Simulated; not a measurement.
Results of a calculation; reference values are marked as such.
All-electron atom: the rhenium ion Re21+ in [Kr] 4d10 4f8. Code: a radial shooting solver on a logarithmic mesh with Libxc functionals. Model: Dirac Kohn-Sham, Wu-Cohen GGA, spin-unpolarised, spherical densities, finite nucleus; open shells are shared between the two j in proportion to 2j + 1; Fermi nuclear charge, rms radius 5.3698 fm.

Radial electron density D(r) = 4 pi r^2 rho(r):

r (bohr),D(r) (e/bohr)
0.001676,17.91
0.002183,25.83
0.002842,36.40
0.003701,49.78
0.004819,65.51
0.006275,82.06
0.008171,96.59
0.01064,105.4
0.01385,106.0
0.01804,99.70
0.02349,94.43
0.03059,100.6
0.03983,120.1
0.05186,136.7
0.06753,130.7
0.08794,111.1
0.1145,111.3
0.1491,125.9
0.1926,108.8
0.2508,69.92
0.3266,64.80
0.4252,71.68
0.5537,47.64
0.721,16.58
0.9388,2.895
1.222,0.2362
1.592,0.007388

D(r) has 4 maxima, at r = 0.0123, 0.0557, 0.154, 0.405 bohr, and minima at 0.0241, 0.0999, 0.292 bohr, inside which lie 2.03, 11.12, 29.85 electrons.

Cost: the calculation behind this took 0.17 s of wall time on one thread of Intel Xeon Platinum 8259CL. The host was shared, so the time is rough.
